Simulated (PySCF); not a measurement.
Where the electron goes

Species: C8H8.
Structure used (GFN2-xTB), in Å, numbered top down from 1:
```xyz
16
C8H8 angstrom
C      1.111   -2.673    1.303
C      0.038   -2.053    0.812
C     -1.319   -2.691    0.731
C      0.118   -0.731    0.328
C      0.152    0.404   -0.094
C      0.208    1.674   -0.564
C      0.255    2.806   -0.983
C      0.313    4.157   -1.484
H      2.072   -2.190    1.348
H      1.055   -3.683    1.672
H     -1.660   -2.720   -0.304
H     -2.043   -2.109    1.301
H     -1.290   -3.704    1.124
H      1.113    4.707   -0.987
H     -0.634    4.667   -1.299
H      0.504    4.149   -2.558
```

Theory: TDDFT PBE0/def2-SVPD, vertical, gas phase, core orbitals frozen in the response (PySCF).

Kohn–Sham orbitals with the atoms that hold most of them (Löwdin shares over 4%, at most four atoms; ? is withheld):

```json
{"orbital": "LUMO+2", "ε (eV)": "0.68", "atoms": "C8 26%, C7 16%, C6 11%, H15 7%"}
{"orbital": "LUMO+1", "ε (eV)": "-0.21", "atoms": "C4 21%, C7 21%, C5 18%, C6 17%"}
{"orbital": "LUMO", "ε (eV)": "-1.18", "atoms": "?"}
{"orbital": "HOMO", "ε (eV)": "?", "atoms": "?"}
{"orbital": "HOMO-1", "ε (eV)": "-6.89", "atoms": "C7 24%, C4 23%, C6 19%, C5 19%"}
{"orbital": "HOMO-2", "ε (eV)": "-8.32", "atoms": "C2 21%, C1 17%, C6 17%, C7 14%"}
{"orbital": "HOMO-3", "ε (eV)": "-9.56", "atoms": "C5 29%, C6 28%, C4 15%, C7 14%"}
```

Task: Which atoms hold the LUMO, and with what shares?

Result: C1 (bonded to C and 2 H) 22%; C2 (bonded to 3 C) 15%; C5 (bonded to 2 C) 14%; C4 (bonded to 2 C) 13%.

Task: Give the leading atoms of the HOMO.

Result: C1 (bonded to C and 2 H) 18%; C4 (bonded to 2 C) 16%; C5 (bonded to 2 C) 16%; C7 (bonded to 2 C) 16%.

Task: What is the HOMO energy, and the HOMO–LUMO gap?

Result: ε(HOMO) = -6.44 eV; the gap is 5.26 eV (0.1933 hartree).

Task: The HOMO–LUMO gap is 5.26 eV. Where does the response calculation put the lowest singlet, and from which orbitals?

Result: S1 is at 4.15 eV (f = 0.0000), 1.11 eV below the gap, made of HOMO-1→LUMO (96%). Its leading pair isn't HOMO and LUMO; the energies of that pair differ by 5.71 eV. 

Task: One configuration dominates each of S1, S2 and S3. Which, and how do the shares of the two leading atoms of either orbital change from the occupied to the empty one?

Result: 
- S1 (4.15 eV, f 0.0000), HOMO-1→LUMO (96%): C7 24% → at most 13%, C4 23% → 13%, C1 at most 16% → 22%, C2 at most 16% → 15%
- S2 (4.46 eV, f 0.183), HOMO→LUMO (70%): C1 18% → 22%, C4 16% → 13%, C2 at most 16% → 15%
- S3 (4.61 eV, f 0.0001), HOMO→LUMO+1 (95%): C1 18% → at most 17%, C4 16% → 21%, C7 16% → 21%

Löwdin shares depend on the basis, the more so with diffuse functions.

Cost: the TDDFT PBE0/def2-SVPD run behind this (16 atoms in its input) took 40 s on one thread of Intel Xeon Platinum 8488C, with a peak memory of 0.9 GiB. The host was shared with other jobs.
